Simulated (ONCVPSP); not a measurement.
**mendelevium: ONCV pseudisation with revPBE, scalar-relativistic reference atom.**

```
Element                 : mendelevium
Generator               : ONCVPSP 4.0.1
Type                    : optimised norm-conserving Vanderbilt (ONCV)
Functional              : revPBE
Relativity              : scalar-relativistic
Frozen core             : [Xe] 4f14 5d10
Valence charge          : 23
Reference configuration : 5f12 6s2 6p6 6d1 7s2
Partial waves           : 6s+7s: rc 2.25 bohr, ncon 4, nbas 9, qcut 5.5 1/bohr, 2 projectors; 6p: rc 1.95 bohr, ncon 4, nbas 9, qcut 7.6 1/bohr, 1 projector; 6d: rc 2.70 bohr, ncon 4, nbas 8, qcut 3.1 1/bohr, 2 projectors, debl 1.6 Ha; 5f: rc 1.05 bohr, ncon 4, nbas 7, qcut 11.8 1/bohr, 2 projectors, debl 2.3 Ha
Local potential         : polynomial inside 1.05 bohr (lpopt 5, dvloc0 1 Ha)
Core correction         : Teter function, fcfact 5.75, rcfact 1.75
```

All-electron outer shells of the reference configuration (revPBE, scalar-relativistic, ld1.x):

```json
{"shell": "5d", "level (eV)": "-147.47", "outermost node (bohr)": "0.37", "outermost maximum (bohr)": "0.67"}
{"shell": "6s", "level (eV)": "-66.48", "outermost node (bohr)": "0.65", "outermost maximum (bohr)": "1.12"}
{"shell": "6p", "level (eV)": "-28.72", "outermost node (bohr)": "0.75", "outermost maximum (bohr)": "1.36"}
{"shell": "5f", "level (eV)": "-10.40", "outermost node (bohr)": "0.36", "outermost maximum (bohr)": "0.80"}
{"shell": "7s", "level (eV)": "-4.92", "outermost node (bohr)": "1.45", "outermost maximum (bohr)": "3.00"}
{"shell": "6d", "level (eV)": "-1.45", "outermost node (bohr)": "0.89", "outermost maximum (bohr)": "2.14"}
```

Calculated quality:

* Cutoffs needed: 119 Ha and 182 Ha (the cutoffs (Ha) at which the residual kinetic energy of the hardest occupied pseudo-wave falls to 1 and 0.1 mHa per electron)
* Ghost test: ghosts flagged at negative energy: s at -186.9 eV, p at -109.2 eV, d at -52.7 eV; no localised positive-energy state flagged; a true bound ghost makes a file unfit for plane-wave use
* Configuration tests: 1 of 4 tests not solved or not reliable
* rms error of d²Exc/dni dnj: 3.59 mHa without and 3.49 mHa with the model core

Generation and tests took about 8.2 s on one core of a shared server CPU.
